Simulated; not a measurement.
Results of a calculation; reference values are marked as such.
Species: Db V. Configuration: [Hg] 5f14 6p5.5 6d1 7p0.5 (fractional occupations, a model configuration).

Level of theory: Dirac Kohn-Sham, BLYP, spin-unpolarised, spherical densities, finite nucleus; open shells fill j = l - 1/2 first; Fermi nuclear charge, rms radius 5.96 fm (estimated from 0.836 A^(1/3) + 0.57 fm) (a radial shooting solver on a logarithmic mesh with Libxc functionals).

Energy parts (hartree):
part                        energy
total                  -39717.0972
kinetic                 53122.9884
electron-nucleus      -106539.4519
Hartree                 14316.8059
exchange-correlation     -617.4396

Orbitals (lengths in bohr, moments of r in powers of bohr; r(max) is where P^2 peaks):
1s1/2: occ. 2; eigenvalue (hartree) -5921.403; r(max) 0.006218
2s1/2: occ. 2; eigenvalue (hartree) -1167.930; r(max) 0.03911
2p1/2: occ. 2; eigenvalue (hartree) -1134.151; r(max) 0.02654
2p3/2: occ. 4; eigenvalue (hartree) -855.8425; r(max) 0.03734
3s1/2: occ. 2; eigenvalue (hartree) -307.9674; r(max) 0.1115
3p1/2: occ. 2; eigenvalue (hartree) -291.8652; r(max) 0.1021
3p3/2: occ. 4; eigenvalue (hartree) -225.5784; r(max) 0.1232
3d3/2: occ. 4; eigenvalue (hartree) -200.3116; r(max) 0.09368
3d5/2: occ. 6; eigenvalue (hartree) -188.1107; r(max) 0.09902
4s1/2: occ. 2; eigenvalue (hartree) -85.52872; r(max) 0.2470
4p1/2: occ. 2; eigenvalue (hartree) -77.85432; r(max) 0.2416
4p3/2: occ. 4; eigenvalue (hartree) -59.47152; r(max) 0.2809
4d3/2: occ. 4; eigenvalue (hartree) -47.43365; r(max) 0.2671
4d5/2: occ. 6; eigenvalue (hartree) -44.27633; r(max) 0.2777
4f5/2: occ. 6; eigenvalue (hartree) -28.41995; r(max) 0.2295
4f7/2: occ. 8; eigenvalue (hartree) -27.51830; r(max) 0.2340
5s1/2: occ. 2; eigenvalue (hartree) -21.65993; r(max) 0.4975
5p1/2: occ. 2; eigenvalue (hartree) -18.37416; r(max) 0.5049
5p3/2: occ. 4; eigenvalue (hartree) -13.40014; r(max) 0.5814
5d3/2: occ. 4; eigenvalue (hartree) -8.60302; r(max) 0.6088
5d5/2: occ. 6; eigenvalue (hartree) -7.87843; r(max) 0.6319
6s1/2: occ. 2; eigenvalue (hartree) -4.59506; r(max) 1.023
6p1/2: occ. 2; eigenvalue (hartree) -3.54025; r(max) 1.093
6p3/2: occ. 3.5; eigenvalue (hartree) -2.67189; r(max) 1.297
5f5/2: occ. 6; eigenvalue (hartree) -2.45913; r(max) 0.7155
5f7/2: occ. 8; eigenvalue (hartree) -2.33513; r(max) 0.7306
6d3/2: occ. 1; eigenvalue (hartree) -1.49974; r(max) 1.622
7s1/2: occ. 0; eigenvalue (hartree) -1.43394; r(max) 2.318
6d5/2: occ. 0; eigenvalue (hartree) -1.42811; r(max) 1.702
7p1/2: occ. 0.5; eigenvalue (hartree) -1.16602; r(max) 2.611
7p3/2: occ. 0; eigenvalue (hartree) -1.00463; r(max) 3.038
7d3/2: occ. 0; eigenvalue (hartree) -0.68295; r(max) 4.003
7d5/2: occ. 0; eigenvalue (hartree) -0.66409; r(max) 4.131
6f5/2: occ. 0; eigenvalue (hartree) -0.65127; r(max) 3.146
6f7/2: occ. 0; eigenvalue (hartree) -0.64622; r(max) 3.190

The highest occupied level is 7p1/2 at -31.729 eV. The configuration is held as typed, so some empty levels lie below it. Summed over all electrons, <r^2> = 47.22 bohr^2, which gives a Langevin (diamagnetic) susceptibility term of -37.4 x 10^-6 cm^3/mol.

Timing: the calculation behind this took 0.22 s of wall time on one thread (processor not recorded).
